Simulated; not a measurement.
All-electron atom: Sg IV in [Rn] 5f14 6d2 7s1 (not the ground configuration). All-electron calculation, Dirac Kohn-Sham, BLYP, spin-unpolarised, spherical densities, point nucleus; open shells fill j = l - 1/2 first. Program: a radial shooting solver on a logarithmic mesh with Libxc functionals.

Normalised radial functions P(r) = r R(r) (large component), r in bohr:

| r | 6s1/2 | 6p1/2 | 5f5/2 |
|---|---|---|---|
| 0.002592 | 0.1665 | 0.0630 | 0.0000 |
| 0.003018 | 0.1702 | 0.0715 | 0.0000 |
| 0.003542 | 0.1713 | 0.0818 | 0.0000 |
| 0.004123 | 0.1689 | 0.0931 | 0.0000 |
| 0.0048 | 0.1622 | 0.1057 | 0.0000 |
| 0.005632 | 0.1496 | 0.1207 | 0.0001 |
| 0.006557 | 0.1312 | 0.1363 | 0.0001 |
| 0.007634 | 0.1058 | 0.1532 | 0.0002 |
| 0.008887 | 0.0729 | 0.1708 | 0.0003 |
| 0.01043 | 0.0301 | 0.1892 | 0.0005 |
| 0.01214 | -0.0176 | 0.2054 | 0.0009 |
| 0.01413 | -0.0704 | 0.2184 | 0.0015 |
| 0.01659 | -0.1278 | 0.2260 | 0.0026 |
| 0.01931 | -0.1791 | 0.2245 | 0.0042 |
| 0.02248 | -0.2205 | 0.2109 | 0.0069 |
| 0.02617 | -0.2440 | 0.1818 | 0.0113 |
| 0.03071 | -0.2402 | 0.1313 | 0.0186 |
| 0.03575 | -0.2021 | 0.0635 | 0.0295 |
| 0.04162 | -0.1271 | -0.0214 | 0.0459 |
| 0.04884 | -0.0125 | -0.1213 | 0.0718 |
| 0.05686 | 0.1161 | -0.2128 | 0.1074 |
| 0.06619 | 0.2394 | -0.2823 | 0.1564 |
| 0.07706 | 0.3247 | -0.3084 | 0.2210 |
| 0.09043 | 0.3366 | -0.2682 | 0.3064 |
| 0.1053 | 0.2504 | -0.1574 | 0.4009 |
| 0.1226 | 0.0727 | 0.0126 | 0.5001 |
| 0.1438 | -0.1695 | 0.2152 | 0.5936 |
| 0.1674 | -0.3755 | 0.3701 | 0.6504 |
| 0.1949 | -0.4700 | 0.4242 | 0.6511 |
| 0.2269 | -0.3902 | 0.3349 | 0.5728 |
| 0.2663 | -0.1167 | 0.0903 | 0.3904 |
| 0.31 | 0.2404 | -0.2185 | 0.1258 |
| 0.3609 | 0.5497 | -0.4902 | -0.2024 |
| 0.4235 | 0.6656 | -0.6095 | -0.5674 |
| 0.493 | 0.4962 | -0.4924 | -0.8748 |
| 0.574 | 0.0890 | -0.1646 | -1.0919 |
| 0.6682 | -0.4230 | 0.2790 | -1.1889 |
| 0.7841 | -0.8913 | 0.7252 | -1.1613 |
| 0.9128 | -1.1404 | 1.0116 | -1.0382 |
| 1.063 | -1.1612 | 1.1098 | -0.8589 |
| 1.247 | -0.9869 | 1.0243 | -0.6506 |
| 1.452 | -0.7276 | 0.8252 | -0.4645 |
| 1.69 | -0.4661 | 0.5856 | -0.3081 |
| 1.968 | -0.2585 | 0.3659 | -0.1888 |
| 2.309 | -0.1176 | 0.1929 | -0.1025 |
| 2.688 | -0.0467 | 0.0902 | -0.0516 |
| 3.129 | -0.0153 | 0.0357 | -0.0231 |
| 3.672 | -0.0037 | 0.0109 | -0.0085 |
| 4.275 | -0.0007 | 0.0028 | -0.0028 |
| 4.977 | -0.0001 | 0.0006 | -0.0007 |
| 5.794 | 0.0000 | 0.0001 | -0.0002 |
| 6.799 | 0.0000 | 0.0000 | 0.0000 |
| 7.915 | 0.0000 | 0.0000 | 0.0000 |

6s1/2: eigenvalue -119.78 eV, 5 radial nodes at r = 0.0115, 0.0496, 0.129, 0.280, 0.590 bohr, <r> = 1.08 bohr, 90 % of the charge inside 1.53 bohr. 6p1/2: eigenvalue -89.307 eV, 4 radial nodes at r = 0.0401, 0.121, 0.279, 0.609 bohr, <r> = 1.18 bohr, 90 % of the charge inside 1.68 bohr. 5f5/2: eigenvalue -60.434 eV, 1 radial node at r = 0.329 bohr, <r> = 0.851 bohr, 90 % of the charge inside 1.31 bohr.

The run behind this needed 0.18 s (wall time) on one thread (processor not recorded).
